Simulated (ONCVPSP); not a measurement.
**Debugging a pseudopotential input (neptunium, ONCVPSP 4.0.1)**

Command:

```bash
oncvpsp.x < Np.dat > Np.out
```

Input:

```
# ATOM AND REFERENCE CONFIGURATION
# atsym  z   nc   nv     iexc    psfile
  Np 93.00   13    5        4      upf
#
#   n    l    f
    1    0    2.00
    2    0    2.00
    2    1    6.00
    3    0    2.00
    3    1    6.00
    3    2   10.00
    4    0    2.00
    4    1    6.00
    4    2   10.00
    4    3   14.00
    5    0    2.00
    5    1    6.00
    5    2   10.00
    5    3    4.00
    6    0    2.00
    6    1    6.00
    6    2    1.00
    7    0    2.00
#
# PSEUDOPOTENTIAL AND OPTIMIZATION
# lmax
    2
#
#   l,   rc,      ep,       ncon, nbas, qcut
    0    2.45    0.00    4    8    5.90
    1    2.15    0.00    4    8    5.10
    2    3.40    0.00    5    9    4.00
    3    1.70    0.00    4    9   10.10
#
# LOCAL POTENTIAL
# lloc, lpopt,  rc(5),   dvloc0
    3    5    1.70    0.00
#
# VANDERBILT-KLEINMAN-BYLANDER PROJECTORs
# l, nproj, debl
    0    2    2.90
    1    2    3.50
    2    2    3.80
    3    0    0.90
#
# MODEL CORE CHARGE
# icmod, fcfact, rcfact
    3    4.75    1.25
#
# LOG DERIVATIVE ANALYSIS
# epsh1, epsh2, depsh
   -3.00    5.00    0.02
#
# OUTPUT GRID
# rlmax, drl
    6.00    0.01
#
# TEST CONFIGURATIONS
# ncnf
    4
# nvcnf
#   n    l    f
    5
    5    3    4.00
    6    0    2.00
    6    1    6.00
    6    2    1.00
    7    0    1.00
#
    5
    5    3    4.00
    6    0    2.00
    6    1    6.00
    6    2    1.00
    7    0    0.00
#
    5
    5    3    4.00
    6    0    2.00
    6    1    6.00
    6    2    0.00
    7    0    0.00
#
    6
    5    3    4.00
    6    0    2.00
    6    1    6.00
    6    2    1.00
    7    0    0.00
    7    1    1.00
#
```

This is an input that runs to its end, with one change: lmax lowered by one with the lists unchanged. The unchanged file is no sound one. Note: ghosts flagged at negative energy: s at -144.8 eV; GHOST(+) flagged for p at 47.8 eV, d at 114.6 eV. A true bound ghost makes a file unfit for plane-wave use.

Task: How does the run end?

Result: The program refuses the input: "Read ERROR, input data file line 33".

```
ONCVPSP  (Optimized Norm-Conservinng Vanderbilt PSeudopotential)
scalar-relativistic version 4.0.1

Read ERROR, input data file line  33
Program will stop
```
